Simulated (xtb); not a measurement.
F₆Sb, charge +1, singlet, at a GFN2-xTB geometry of the parent state (a state made from the parent by changing its charge); GFN1-xTB in xtb.

xtb was given this input:
```
$ xtb mol.xyz --gfn 1 --chrg 1 --uhf 0 --json

# file mol.xyz
7

F     -0.44409035    -1.33755003    -1.30118803
Sb     0.00000000    -0.00000000    -0.00000000
F      1.86128177    -0.22198035    -0.40706450
F      0.13326868    -1.35684607     1.34927937
F     -0.13326868     1.35684607    -1.34927937
F      0.44409035     1.33755003     1.30118803
F     -1.86128177     0.22198035     0.40706450
```

Q: Write the output that xtb gives for this input, abridged.

A: 
```
   ID    Z sym.   atoms
    1    9 F      1, 3-7
    2   51 Sb     2

           -------------------------------------------------
          |                Calculation Setup                |
           -------------------------------------------------

           -------------------------------------------------
          |                 G F N 1 - x T B                 |
           -------------------------------------------------

          ...................................................
          :                      SETUP                      :
          :.................................................:
          :  # basis functions                  34          :
          :  # atomic orbitals                  33          :
          :  # shells                           15          :
          :  # electrons                        46          :
          :  # halogen bonds                     0          :
          :  max. iterations                   250          :
          :  Hamiltonian                  GFN1-xTB          :
          :  restarted?                      false          :
          :  GBSA solvation                  false          :
          :  PC potential                    false          :
          :  electronic temp.          300.0000000     K    :
          :  accuracy                    1.0000000          :
          :  -> integral cutoff          0.2500000E+02      :
          :  -> integral neglect         0.1000000E-07      :
          :  -> SCF convergence          0.1000000E-05 Eh   :
          :  -> wf. convergence          0.2000000E-04 e    :
          :  Broyden damping             0.4000000          :
          :  net charge                          1          :
          :  unpaired electrons                  0          :
          ...................................................

 iter      E             dE          RMSdq      gap      omega  full diag
   1    -32.5035923 -0.325036E+02  0.487E+00    0.00       0.0  T
   2    -32.5063723 -0.278002E-02  0.302E+00    0.00       1.0  T
   3    -32.5062780  0.943588E-04  0.125E-01    0.00       1.0  T
   4    -32.5064162 -0.138252E-03  0.152E-03    0.00      24.8  T
   5    -32.5064158  0.449911E-06  0.527E-03    0.00       7.2  T
   6    -32.5064161 -0.301101E-06  0.311E-03    0.00      12.2  T
   7    -32.5064162 -0.149274E-06  0.121E-04    0.00     312.4  T
   8    -32.5064162 -0.281304E-09  0.296E-05    0.00    1276.2  T

   *** convergence criteria satisfied after 8 iterations ***

         :::::::::::::::::::::::::::::::::::::::::::::::::::::
         ::                     SUMMARY                     ::
         :::::::::::::::::::::::::::::::::::::::::::::::::::::
         :: total energy             -32.496835043447 Eh    ::
         :: gradient norm              0.006492850031 Eh/a0 ::
         :: HOMO-LUMO gap              0.000000011915 eV    ::
         ::.................................................::
         :: SCC energy               -32.506416229468 Eh    ::
         :: -> electrostatic           0.252087082868 Eh    ::
         :: repulsion energy           0.011504377065 Eh    ::
         :: dispersion energy         -0.001923191045 Eh    ::
         :: halogen bond corr.         0.000000000000 Eh    ::
         :: add. restraining           0.000000000000 Eh    ::
         :: total charge               1.000000000000 e     ::
         :::::::::::::::::::::::::::::::::::::::::::::::::::::

           -------------------------------------------------
          |                Property Printout                |
           -------------------------------------------------

    * Orbital Energies and Occupations

         #    Occupation            Energy/Eh            Energy/eV
      -------------------------------------------------------------
         1        2.0000           -1.3268000             -36.1041
       ...           ...                  ...                  ...
        11        2.0000           -0.9036406             -24.5893
        12        2.0000           -0.9036406             -24.5893
        13        2.0000           -0.9036406             -24.5893
        14        1.9940           -0.8870529             -24.1379
        15        1.9940           -0.8870529             -24.1379
        16        1.9940           -0.8870529             -24.1379
        17        1.8346           -0.8838196             -24.0500
        18        1.8346           -0.8838196             -24.0500
        19        1.8346           -0.8838196             -24.0500
        20        1.7602           -0.8834272             -24.0393
        21        1.7602           -0.8834272             -24.0393
        22        1.6646           -0.8830555             -24.0292
        23        1.6646           -0.8830555             -24.0292 (HOMO)
        24        1.6646           -0.8830555             -24.0292 (LUMO)
        25                         -0.7512202             -20.4417
        26                         -0.4015057             -10.9255
        27                         -0.4015057             -10.9255
        28                         -0.4015057             -10.9255
        29                         -0.3525769              -9.5941
        30                         -0.3525769              -9.5941
        31                         -0.3525769              -9.5941
        32                         -0.1861494              -5.0654
        33                         -0.1861494              -5.0654
      -------------------------------------------------------------
                  HL-Gap            0.0000000 Eh            0.0000 eV
             Fermi-level           -0.8815335 Eh          -23.9877 eV

  Mulliken/CM5 charges         n(s)   n(p)   n(d)
     1F    -0.00185 -0.03282   1.870  5.132  0.000
     2Sb    1.01105  1.19691   1.832  1.411  0.746
     3F    -0.00184 -0.03282   1.870  5.132  0.000
     4F    -0.00184 -0.03282   1.870  5.132  0.000
     5F    -0.00184 -0.03282   1.870  5.132  0.000
     6F    -0.00184 -0.03282   1.870  5.132  0.000
     7F    -0.00184 -0.03282   1.870  5.132  0.000

Wiberg/Mayer (AO) data.
largest (>0.10) Wiberg bond orders for each atom

 ---------------------------------------------------------------------------
     #   Z sym  total        # sym  WBO       # sym  WBO       # sym  WBO
 ---------------------------------------------------------------------------
     1   9 F    1.028 --     2 Sb   0.641
     2  51 Sb   3.844 --     3 F    0.641     6 F    0.641     5 F    0.641
                             7 F    0.641     4 F    0.641     1 F    0.641
     3   9 F    1.028 --     2 Sb   0.641
     4   9 F    1.028 --     2 Sb   0.641
     5   9 F    1.028 --     2 Sb   0.641
     6   9 F    1.028 --     2 Sb   0.641
     7   9 F    1.028 --     2 Sb   0.641
 ---------------------------------------------------------------------------

Topologies differ in total number of bonds
Writing topology from bond orders to xtbtopo.mol

 dipole moment from electron density (au)
     X       Y       Z
   0.0000   0.0000   0.0000  total (Debye):    0.000

           -------------------------------------------------
          | TOTAL ENERGY              -32.496835043447 Eh   |
          | GRADIENT NORM               0.006492850031 Eh/α |
          | HOMO-LUMO GAP               0.000000011915 eV   |
           -------------------------------------------------

normal termination of xtb
```
